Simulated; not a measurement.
Reactions of C2H6FISi (`FC[SiH2]CI`).

Isolated molecules relaxed with PBE0-D4/def2-TZVP; ΔE leaves out vibrations. CCSD(T)/CBS adds triple-zeta CCSD(T) − MP2 to the extrapolated MP2 energy (def2 sets, frozen cores). This one scheme is used for every species. Functionals use def2-TZVPP. B3LYP here is the variant with VWN-RPA as its local correlation; programs differ in this. Elements past krypton have def2 core potentials. For I, Te outer-core shells are correlated without core-valence functions, which leaves a few kJ/mol of doubt a bond. One conformer a species, not always the lowest.

| reaction | ωB97M-V (kJ/mol) | MP2/CBS(def2) (kJ/mol) | CCSD/CBS(def2) (kJ/mol) | B3LYP-D4 (kJ/mol) |
| --- | --- | --- | --- | --- |
| `FC[SiH2]CI` + H₂S → `FC[SiH2]CS` + HI | 8 | 20 | 16 | 10 |
| `FC[SiH2]CI` + HCl → `Cl[SiH2]CI` + `CF` | -113 | -122 | -116 | -113 |
| `FC[SiH2]CI` → `[SiH3]CI` + `[CH]F` | 381 | 410 | 379 | 383 |
| `FC[SiH2]CI` + H₂S → `FC[SiH2]S` + `CI` | -58 | -57 | -57 | -59 |
| `FC[SiH2]CI` + H₂Te → `[TeH]CI` + `FC[SiH3]` | 53 | 40 | 46 | 46 |
| `FC[SiH2]CI` + H₂ → `[SiH3]CI` + `CF` | -34 | -33 | -41 | -36 |
| `FC[SiH2]CI` + H₂ → `FC[SiH3]` + `CI` | -17 | -6 | -20 | -20 |
| `FC[SiH2]CI` + NH₃ → `N[SiH2]CF` + `CI` | -47 | -42 | -46 | -48 |
| `FC[SiH2]CI` + HI → `FC[SiH2]I` + `CI` | -82 | -90 | -85 | -83 |
| `FC[SiH2]CI` + CH₃OH → `CO[SiH2]CF` + `CI` | -93 | -89 | -92 | -96 |

Problem. Give the CCSD(T)/CBS values in the same order. (Estimate.)

Solution. Computed: 17, -115, 382, -55, 45, -36, -14, -43, -84, -89 kJ/mol.

Largest T1 diagnostic: 0.018, for `[CH]F`.

Wall times of runs on species here (2 to 12 atoms): PBE0-D4/def2-TZVPP single point (20 runs), 0.05 to 5.5 s each on 2 to 4 threads; PBE0-D4/def2-TZVP relaxation (20 runs), 0.15 to 37 s each on 2 to 4 threads, plus one NVIDIA H100 GPU for one of the runs. They ran on various AMD EPYC, Arm Neoverse and Intel Xeon processors (where recorded). Some hosts and some GPUs were shared, and the program was a development build.
